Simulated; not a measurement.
Reactions of CH₇BO₂Si, SMILES `COBO[SiH3]`.

Computed with an electronic-structure code on PBE0-D4/def2-TZVP structures; ΔE is electronic, products minus reactants. CCSD(T)/CBS adds triple-zeta CCSD(T) − MP2 to the extrapolated MP2 energy (def2 sets, frozen cores). This one scheme is used for every species, atoms too. For atomizations the MP2-based limit and the directly extrapolated one differ by several kJ/mol either way, and by 10 to 25 for some Ge, Se and Sn compounds, so smaller differences from it don't rank the levels. Functionals use def2-TZVPP. B3LYP here is the variant with VWN-RPA as its local correlation; programs differ in this. No spin–orbit coupling; open shells (•) take unrestricted orbitals. Spin–orbit coupling would lower the free atoms: a little for B, C, O, Si. For Ga outer-core shells are correlated without core-valence functions, so the limit isn't a true one: a few kJ/mol of doubt a bond, and 10 to 20 or more in all where bonds break to atoms. Scalar relativity is left out up to krypton. One conformer a species, not always the lowest.

```
                                                              reaction  CCSD(T)/CBS(def2) (kcal/mol)
   `COBO[SiH3]` + `N[SiH](O)[SiH3]` → `N[SiH]([SiH3])O[SiH3]` + `COBO`                          -4.0
                              `COBO[SiH3]` + NH₃ → `NBO[SiH3]` + CH₃OH                             ?
                            `COBO[SiH3]` → B• + C• + 7 H• + 2 O• + Si•                        1100.0
                               `COBO[SiH3]` + H–F → `COBF` + `O[SiH3]`                             ?
                              `COBO[SiH3]` + HCl → `COBCl` + `O[SiH3]`                             ?
                         `COBO[SiH3]` + SiH₄ → `COB[SiH3]` + `O[SiH3]`                          38.0
`COBO[SiH3]` + `[OH][Ga]([OH])[F]` → `[OH][Ga]([F])[O][SiH3]` + `COBO`                          -2.5
                             `COBO[SiH3]` + HCl → `[SiH3]OBCl` + CH₃OH                          11.2
                               `COBO[SiH3]` + H₂S → `COBS` + `O[SiH3]`                          15.4
                                 `COBO[SiH3]` + H₂ → `BOC` + `O[SiH3]`                          28.2
```

Q: Fill in the missing values. (Best estimate.)

A: The calculation gave: `COBO[SiH3]` + NH₃ → `NBO[SiH3]` + CH₃OH: +6.1 kcal/mol; `COBO[SiH3]` + H–F → `COBF` + `O[SiH3]`: -1.8 kcal/mol; `COBO[SiH3]` + HCl → `COBCl` + `O[SiH3]`: +10.7 kcal/mol.

Largest T1 diagnostic: 0.014, for `[OH][Ga]([OH])[F]`.

Wall-clock times of runs on species here (2 to 14 atoms): PBE0-D4/def2-TZVPP single point (21 runs), 0.05 to 5.5 s each on 2 to 4 threads, plus one NVIDIA H100 GPU for one of the runs; CCSD(T)/def2-TZVPP single point (21 runs), 0.1 s to 3.2 min each on 2 to 4 threads, plus one NVIDIA H100 GPU for 3 of the runs; PBE0-D4/def2-TZVP relaxation (21 runs), 0.15 s to 2.6 min each on 2 to 4 threads, plus one NVIDIA H100 GPU for one of the runs; PBE0-D4/def2-TZVP vibrational analysis (20 runs), 0.15 s to 3.2 min each on 2 to 4 threads. They ran on various AMD EPYC, Arm Neoverse and Intel Xeon processors (where recorded). Some hosts and some GPUs were shared, and the program was a development build.
